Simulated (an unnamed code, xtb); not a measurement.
# Ligand exchange: CH2N2 + C2H8OSi → HOCN + C2H9NSi

Species: CH2N2 (cyanamide) `N#CN`, singlet; C2H8OSi `CC[SiH2]O`, singlet; HOCN `N#CO`, singlet; C2H9NSi `CC[SiH2]N`, singlet. The partners trade NH2 for OH: C–NH2 and Si–OH bonds give way to C–OH and Si–NH2.

Shapes, held fixed at every level: PBE0-D4/def2-TZVP. Flexible molecules stand in one conformer, not always the lowest. Programs: unnamed code, xtb 6.7.1. The zero-point and thermal change to 298 K, harmonic and unscaled (PBE0-D4/def2-TZVP), is -1.2 kJ/mol.

Task: Estimate ΔH(298 K) of this reaction.

Result: The highest level, CCSD(T)/CBS estimate, gives ΔH(298 K) = +86.8 kJ/mol; the levels span -16.8 to +88.2. They disagree on the sign: 7 of 8 are positive. GFN0-xTB strays far from the other rows. The column of differences is taken from that level and isn't an error. No measured value is set beside it here. The CBS estimate extrapolates MP2 from def2-TZVPP and def2-QZVPP and adds CCSD(T) − MP2 in the triple-zeta set, cores frozen. Core time is wall time times threads, on shared x86 and Arm servers, and rough.

```json
{"level": "GFN0-xTB", "kind": "semi-empirical", "ΔH(298 K) (kJ/mol)": "-16.8", "less CCSD(T)/CBS estimate": "-103.6", "core time (sum over the molecules)": "–"}
{"level": "PBE-D4/def2-TZVPP", "kind": "GGA", "ΔH(298 K) (kJ/mol)": "+80.8", "less CCSD(T)/CBS estimate": "-6.0", "core time (sum over the molecules)": "29 s"}
{"level": "r2SCAN-D4/def2-TZVPP", "kind": "meta-GGA", "ΔH(298 K) (kJ/mol)": "+85.9", "less CCSD(T)/CBS estimate": "-0.9", "core time (sum over the molecules)": "62 s"}
{"level": "wB97X-V/def2-TZVPP", "kind": "range-separated hybrid", "ΔH(298 K) (kJ/mol)": "+85.8", "less CCSD(T)/CBS estimate": "-1.0", "core time (sum over the molecules)": "87 s"}
{"level": "MP2/def2-SVP", "kind": "perturbation theory", "ΔH(298 K) (kJ/mol)": "+80.4", "less CCSD(T)/CBS estimate": "-6.4", "core time (sum over the molecules)": "–"}
{"level": "MP2/def2-TZVPP", "kind": "perturbation theory", "ΔH(298 K) (kJ/mol)": "+88.2", "less CCSD(T)/CBS estimate": "+1.4", "core time (sum over the molecules)": "–"}
{"level": "CCSD(T)/def2-SVP", "kind": "coupled cluster or CI", "ΔH(298 K) (kJ/mol)": "+78.0", "less CCSD(T)/CBS estimate": "-8.8", "core time (sum over the molecules)": "37 s"}
{"level": "CCSD(T)/CBS estimate", "kind": "coupled cluster or CI", "ΔH(298 K) (kJ/mol)": "+86.8", "less CCSD(T)/CBS estimate": "0.0", "core time (sum over the molecules)": "22 min"}
```

Cost: wall time, on various AMD EPYC, Arm Neoverse and Intel Xeon processors: PBE-D4/def2-TZVPP single point in the unnamed code (4 runs, 4 to 13 atoms), 0.85 to 2.4 s each on 2 to 4 threads; wB97X-V/def2-TZVPP single point in the unnamed code (4 runs, 4 to 13 atoms), 2.5 to 7.5 s each on 2 to 4 threads; PBE0-D4/def2-TZVP vibrational analysis in the unnamed code (4 runs, 4 to 13 atoms), 12 s to 2.2 min each on 2 to 4 threads. The times give a sense of scale, and aren't a controlled comparison. The hosts were shared, and the unnamed code was a development build.
